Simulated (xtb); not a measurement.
CuI, charge +2, singlet, geometry from GFN2-xTB of the parent state (such geometries of metal compounds can be far from the true shape) (the multiplicity is a formal guess); GFN0-xTB (xtb).

xtb was given this input:
```
$ xtb mol.xyz --gfn 0 --chrg 2 --uhf 0 --json

# file mol.xyz
2

Cu    -0.00000000    -0.00000000    -1.60555264
I      0.00000000     0.00000000     0.87850993
```

The log (banner, timings and long lists left out):

```
   ID    Z sym.   atoms
    1   29 Cu     1
    2   53 I      2

           -------------------------------------------------
          |                Calculation Setup                |
           -------------------------------------------------

           -------------------------------------------------
          |                 G F N 0 - x T B                 |
           -------------------------------------------------

          ...................................................
          :                      SETUP                      :
          :.................................................:
          :  # basis functions                  20          :
          :  # atomic orbitals                  18          :
          :  # shells                            6          :
          :  # electrons                        16          :
          :  electronic temp.          300.0000000     K    :
          :  accuracy                    1.0000000          :
          :  -> integral cutoff          0.2500000E+02      :
          :  -> integral neglect         0.1000000E-07      :
          ...................................................

         :::::::::::::::::::::::::::::::::::::::::::::::::::::
         ::                     SUMMARY                     ::
         :::::::::::::::::::::::::::::::::::::::::::::::::::::
         :: total energy              -3.732738610108 Eh    ::
         :: gradient norm              0.024673634781 Eh/a0 ::
         :: HOMO-LUMO gap              0.025860540701 eV    ::
         ::.................................................::
         :: H0 energy                 -7.298373442695 Eh    ::
         :: repulsion energy           0.006802412248 Eh    ::
         :: electrostat energy         3.559018244246 Eh    ::
         :: -> Gsolv                   0.000000000000 Eh    ::
         ::    -> Gsasa                0.000000000000 Eh    ::
         ::    -> Gshift               0.000000000000 Eh    ::
         :: dispersion energy         -0.000185823907 Eh    ::
         :: short-range corr.          0.000000000000 Eh    ::
         :: add. restraining           0.000000000000 Eh    ::
         :: total charge               2.000000000000 e     ::
         :::::::::::::::::::::::::::::::::::::::::::::::::::::

           -------------------------------------------------
          |                Property Printout                |
           -------------------------------------------------

    * Orbital Energies and Occupations

         #    Occupation            Energy/Eh            Energy/eV
      -------------------------------------------------------------
         1        2.0000           -0.6573840             -17.8883
         2        2.0000           -0.4615608             -12.5597
         3        2.0000           -0.4380939             -11.9211
         4        2.0000           -0.4380939             -11.9211
         5        1.9982           -0.4160161             -11.3204
         6        1.9982           -0.4160161             -11.3204
         7        1.4863           -0.4103839             -11.1671
         8        1.4863           -0.4103839             -11.1671 (HOMO)
         9        1.0310           -0.4094335             -11.1413 (LUMO)
        10                         -0.2869158              -7.8074
        11                         -0.1348216              -3.6687
        12                         -0.1348216              -3.6687
        13                         -0.0596338              -1.6227
        14                         -0.0478960              -1.3033
        15                         -0.0478960              -1.3033
        16                          0.0393577               1.0710
        17                          0.0393577               1.0710
        18                          0.9501246              25.8542
      -------------------------------------------------------------
                  HL-Gap            0.0009504 Eh            0.0259 eV
             Fermi-level            0.0000000 Eh            0.0000 eV

     #   Z          covCN         q      C6AA      α(0)
     1  29 Cu       0.859     1.266   150.490    27.495
     2  53 I        0.859     0.734   321.235    30.960

 Mol. C6AA /au·bohr⁶  :        902.140145
 Mol. C8AA /au·bohr⁸  :      79172.979722
 Mol. α(0) /au        :         58.454722

Wiberg/Mayer (AO) data.
largest (>0.10) Wiberg bond orders for each atom

 ---------------------------------------------------------------------------
     #   Z sym  total        # sym  WBO       # sym  WBO       # sym  WBO
 ---------------------------------------------------------------------------
     1  29 Cu   0.933 --     2 I    0.933
     2  53 I    0.933 --     1 Cu   0.933
 ---------------------------------------------------------------------------

Topologies differ in total number of bonds
Writing topology from bond orders to xtbtopo.mol

 dipole moment from electron density (au)
     X       Y       Z
   0.0000   0.0000  -8.0968  total (Debye):   20.580

           -------------------------------------------------
          | TOTAL ENERGY               -3.732738610108 Eh   |
          | GRADIENT NORM               0.024673634781 Eh/α |
          | HOMO-LUMO GAP               0.025860540701 eV   |
           -------------------------------------------------

normal termination of xtb
```
